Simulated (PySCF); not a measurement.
## Continuum solvent and chemical shifts

Bonds (- single, = double, # triple, : aromatic): C1-C2, C2:C3, C3:C4, C4:C5, C5:C6, C6-N7, N7=O8, N7-O9, C6:C10, C10:C2. C1 carries H11, H12, H13; C3 carries H14; C4 carries H15; C5 carries H16; C10 carries H17. Formal charges: N7 +1, O9 -1.

GIAO PBE0/pcSseg-1 in PySCF 2.14.0 with density-fitted response routines on one PBE0-D3(BJ)/def2-SVP conformer, non-relativistic, equivalent nuclei averaged. Solvents enter as an IEF-PCM continuum (chloroform with ε = 4.7, acetonitrile with ε = 35.7) around the gas-phase geometry. Shifts are referred to TMS computed in the same medium.

In chloroform, δ in ppm: C6 153.4, C2 147.2, C3 144.3, C4 135.4, C10 130.7, C5 127.8, C1 23.3, H17 8.41, H16 8.41, H14 7.91, H15 7.77, H11/H12/H13 2.59. Dipole moment 5.89 D.

Q: How does each δ change in the more polar medium?

A: 
```
      atoms                                      environment  Δδ, acetonitrile
         C6                 aromatic carbon bearing nitrogen              +0.4
         C2                      substituted aromatic carbon              +0.9
         C3                                      aromatic CH              +1.2
         C4                                      aromatic CH              +0.6
        C10                                      aromatic CH              +0.2
         C5                                      aromatic CH              +0.2
         C1                methyl carbon on an aromatic ring              +0.2
        H17                       hydrogen on an aromatic CH             +0.02
        H16                       hydrogen on an aromatic CH             +0.02
        H14                       hydrogen on an aromatic CH             +0.12
        H15                       hydrogen on an aromatic CH             +0.08
H11/H12/H13  hydrogen on a methyl carbon on an aromatic ring             +0.03
```

Changes are relative to chloroform. The dipole moment becomes 6.23 D in acetonitrile.

Q: Which nuclei move most (in ppm), and what does the model miss?

A: C3 (aromatic CH, +1.2 ppm) in acetonitrile. A continuum only polarises the solute; specific hydrogen bonds, the anisotropy of aromatic solvents and changes of geometry or conformer are outside it.

Time and hardware: of two timed runs behind this (PBE0/pcSseg-1 NMR shielding; inputs of 17 atoms), the shorter needed 30 s of wall time and the longer 33 s, on one thread of Intel Xeon Platinum 8488C. The hosts were shared with other jobs.
